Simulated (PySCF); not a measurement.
NMR parameters of HfCpF3

HfCpF3, C5H5F3Hf, point group C1.

Bonds: Hf1-C2 2.515 Å, Hf1-C3 2.520 Å, Hf1-C4 2.517 Å, Hf1-C5 2.517 Å, Hf1-C6 2.518 Å, Hf1-F12 1.919 Å, Hf1-F13 1.920 Å, Hf1-F14 1.920 Å, C2-C3 1.417 Å, C2-C6 1.418 Å, C3-C4 1.416 Å, C4-C5 1.419 Å, C5-C6 1.415 Å. C2 carries H7; C3 carries H8; C4 carries H9; C5 carries H10; C6 carries H11.

GIAO calculations in PySCF 2.14.0 with density-fitted response routines on the PBE0-D3(BJ)/def2-SVP structure: isolated species, scalar relativity only through the core potential, equivalent atoms averaged; basis pcSseg-1 (def2-TZVP on Hf).

Question: Give the isotropic shieldings (ppm) with PBE0, wB97X-D.

Answer: 
| atoms | environment | PBE0 | wB97X-D |
| --- | --- | --- | --- |
| F12/F13/F14 | fluorine bonded to Hf | 106.6 | 118.2 |
| C2/C3/C4/C5/C6 | carbon bonded to 2 C, Hf, H | 64.7 | 64.0 |
| H7/H8/H9/H10/H11 | hydrogen on a carbon bonded to 2 C, Hf | 24.63 | 24.73 |
| HOMO–LUMO gap (eV) | – | 7.25 | 10.81 |

Question: And the chemical shifts, against references computed in the same way?

Answer: 
```tsv
atoms	nucleus, reference	PBE0	wB97X-D
F12/F13/F14	¹⁹F, CFCl3	70.6	69.0
C2/C3/C4/C5/C6	¹³C, TMS	119.7	120.5
H7/H8/H9/H10/H11	¹H, TMS	6.64	6.65
```

Question: Which part of the shielding of F12/F13/F14 depends on the functional?

Answer: Diamagnetic: PBE0 470, wB97X-D 471 ppm; paramagnetic: PBE0 -364, wB97X-D -353 ppm. The diamagnetic part, set mainly by inner electrons, hardly moves; the paramagnetic part goes with low-lying magnetically allowed excitations and carries the spread.

Hf is described by an effective core potential, so it has no shielding of its own here; spin–orbit effects on the atoms bonded to it, which can be large, are absent, and the values of these neighbours are rough. Unscaled 19F shifts against computed CFCl3 carry errors that often reach 10 to 50 ppm.

Wall times with 14 atoms in the input: wB97X-D/pcSseg-1 Hf:def2-TZVP NMR shielding, 48 s; PBE0/pcSseg-1 Hf:def2-TZVP NMR shielding, 65 s. They ran on one thread of Arm Neoverse V1. Each time covers all that its run computed. The hosts were shared with other jobs.
